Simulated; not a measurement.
`C[SiH2][B](C)[AlH2]` + `B[SiH](C)S` → `B[SiH](S)[SiH2]C` + `C[B](C)[AlH2]`  (redistribution)

Gas-phase electronic energies from the program, PBE0-D4/def2-TZVP geometries. CBS: MP2 limit from def2 TZ/QZ plus the TZ coupled-cluster correction, frozen cores. Functionals use def2-TZVPP. Each species was taken in one conformer, which may not be the lowest.

`C[SiH2][B](C)[AlH2]`:

Z-matrix (Å, degrees):
```
C
Si 1 1.881
H 1 1.094 2 111.0
H 1 1.092 2 111.3 3 -119.7
H 1 1.093 2 111.0 3 120.2
B 2 2.023 1 115.6 3 -58.8
H 2 1.496 1 109.3 3 174.5
H 2 1.499 1 108.9 3 58.5
Al 6 2.120 2 116.6 1 18.8
C 6 1.562 2 116.9 1 -159.1
H 9 1.597 6 121.0 2 -91.7
H 9 1.596 6 121.7 2 83.0
H 10 1.092 6 116.9 2 -154.9
H 10 1.106 6 101.8 2 90.6
H 10 1.094 6 115.9 2 -23.1
```

`B[SiH](C)S`:

```xyz
11

B    -1.976   -0.073    0.325
Si   -0.138    0.170   -0.445
C     1.221    0.284    0.840
S     0.213   -1.456   -1.806
H    -2.789   -0.803   -0.159
H    -2.305    0.559    1.288
H    -0.178    1.461   -1.202
H     1.279   -0.633    1.429
H     2.191    0.446    0.366
H     1.028    1.121    1.517
H     1.454   -1.076   -2.153
```

`B[SiH](S)[SiH2]C`:

```xyz
14

B     1.694    0.809    1.429
Si   -0.219    0.271    1.437
S    -1.618    1.875    1.067
Si   -0.416   -1.316   -0.300
C    -0.362   -0.446   -1.961
H     2.082    1.707    0.740
H     2.509    0.165    2.022
H    -0.685   -0.342    2.711
H    -0.877    2.434    0.095
H    -1.716   -2.022   -0.123
H     0.672   -2.333   -0.209
H    -0.510   -1.158   -2.776
H     0.598    0.051   -2.114
H    -1.152    0.306   -2.018
```

`C[B](C)[AlH2]`:

Z-matrix (Å, degrees):
```
C
B 1 1.568
H 1 1.092 2 116.8
H 1 1.103 2 104.0 3 115.9
H 1 1.095 2 114.0 3 -129.2
C 2 1.568 1 117.5 3 151.8
Al 2 2.143 1 121.2 3 -28.2
H 6 1.095 2 114.0 1 22.5
H 6 1.103 2 104.0 1 -92.3
H 6 1.092 2 116.8 1 151.7
H 7 1.599 2 122.1 1 94.3
H 7 1.599 2 122.1 1 -85.7
```

(1) Is it downhill or uphill in electronic energy at CCSD(T)/CBS, and by how much? (Estimate.)

(2) What do these levels give: PBE0, HF/def2-TZVPP, SCS-MP2/def2-TZVPP, CCSD/def2-TZVPP, CCSD(T)/def2-TZVPP, HF/CBS(def2)? (Estimate.)

Largest T1 diagnostic among the species: 0.013.

Results:

(1) The calculation gave: Downhill: ΔE = -22.1 kJ/mol.

(2) The program gave: PBE0 -27.6, HF/def2-TZVPP -16.7, SCS-MP2/def2-TZVPP -20.3, CCSD/def2-TZVPP -20.5, CCSD(T)/def2-TZVPP -21.9, HF/CBS(def2) -16.2 kJ/mol.

In def2-TZVPP, CCSD(T) changes the Hartree–Fock value by −5.1 kJ/mol (the triples alone add −1.4 kJ/mol) and MP2 changes it by −5.7 kJ/mol.

Wall times of runs on species here (11 to 15 atoms): PBE0-D4/def2-TZVPP single point (4 runs), 4.4 to 8.5 s each on 2 to 4 threads; PBE0-D4/def2-TZVP relaxation (4 runs), 46 s to 1.8 min each on 2 to 4 threads; PBE0-D4/def2-TZVP vibrational analysis (2 runs), 3.7 to 5.8 min each on 2 threads; CCSD(T)/def2-TZVPP single point (4 runs), 9.5 to 19 min each on 2 to 4 threads. They ran on Arm Neoverse N1 or Arm Neoverse V1. The hosts were shared with other jobs. The program was a development build.
